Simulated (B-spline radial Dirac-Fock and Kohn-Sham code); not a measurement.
Magnetic form factor of the 4d shell of Rn⁴⁶⁺

System: the Rn⁴⁶⁺ ion in the configuration [Kr] 4d4.

Model: configuration-average Dirac-Fock orbitals. Program: a B-spline atomic structure program. ⟨j_K⟩ is the integral of the 4d radial density with the spherical Bessel function j_K(4πsr), s = sin θ/λ.

```
s (Å⁻¹)    ⟨j0⟩    ⟨j2⟩    ⟨j4⟩
      0  1.0000  0.0000  0.0000
   0.05  0.9976  0.0010  0.0000
    0.1  0.9903  0.0039  0.0000
   0.15  0.9783  0.0087  0.0000
    0.2  0.9617  0.0152  0.0001
   0.25  0.9407  0.0235  0.0002
    0.3  0.9156  0.0332  0.0004
   0.35  0.8866  0.0443  0.0007
    0.4  0.8543  0.0566  0.0012
   0.45  0.8188  0.0698  0.0020
    0.5  0.7807  0.0837  0.0029
    0.6  0.6982  0.1128  0.0057
    0.7  0.6104  0.1418  0.0099
    0.8  0.5208  0.1692  0.0157
    0.9  0.4328  0.1931  0.0231
      1  0.3492  0.2125  0.0321
    1.1  0.2724  0.2264  0.0424
    1.2  0.2042  0.2344  0.0538
    1.4  0.0972  0.2325  0.0778
    1.6  0.0302  0.2102  0.1003
```

Radial moments of the shell: ⟨r²⟩ = 0.1322, ⟨r⁴⟩ = 0.02550, ⟨r⁶⟩ = 0.006444 in powers of bohr.

Values without a named source are computed, but for edge energies of neutral atoms, which are taken from tables.
